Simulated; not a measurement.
GaCl2(CCH) (C2HCl2Ga). Total charge 0; triplet. Geometry r2SCAN-D4/def2-SVP, that of the neutral singlet.

```xyz
6

Ga   -0.246   -0.103    1.122
Cl   -0.968    1.543    2.263
Cl   -0.005   -1.943    2.164
C     0.158    0.062   -0.708
C     0.416    0.173   -1.897
H     0.645    0.268   -2.944
```

At PBE-D4/def2-TZVP the gap within one spin of the charge 0 triplet nearly closes, so an electron or hole may be smeared out by delocalisation error. At PBE0-D4/def2-TZVP a singlet of charge 0 lies 4.52 eV below the triplet at the same geometry.

**Question.** Estimate the α-spin orbital energies around the gap (eV) with PBE-D4/def2-TZVP, r2SCAN-D4/def2-TZVP, PBE0-D4/def2-TZVP.

**Answer.** 
| orbital | PBE-D4/def2-TZVP | r2SCAN-D4/def2-TZVP | PBE0-D4/def2-TZVP |
| --- | --- | --- | --- |
| HOMO−5 | -8.66 | -9.01 | -10.03 |
| HOMO−4 | -8.31 | -8.53 | -9.57 |
| HOMO−3 | -7.92 | -8.13 | -9.19 |
| HOMO−2 | -7.86 | -8.06 | -9.10 |
| HOMO−1 | -7.62 | -7.82 | -8.86 |
| HOMO | -3.58 | -4.01 | -4.69 |
| LUMO | -2.05 | -1.95 | -1.19 |
| LUMO+1 | -1.96 | -1.76 | -0.98 |
| LUMO+2 | -0.82 | -0.80 | -0.22 |
| LUMO+3 | 0.58 | 1.30 | 1.35 |
| LUMO+4 | 1.35 | 1.95 | 1.98 |
| LUMO+5 | 1.73 | 2.43 | 2.56 |
| β HOMO | -7.57 | -7.80 | -8.85 |
| β LUMO | -7.52 | -6.99 | -6.19 |

Wall times with 6 atoms in the input: PBE0-D4/def2-TZVP single point, 9 s; r2SCAN-D4/def2-TZVP single point, 14 s; PBE-D4/def2-TZVP single point, 14 s. They ran on 4 threads of Arm Neoverse V2. Launch command: `dft run in.yaml --threads 4 --pin off --events-out ev --progress --plain --max-ram 3916MiB`. Each time covers all that its run computed. The hosts were shared, and the program was a development build.
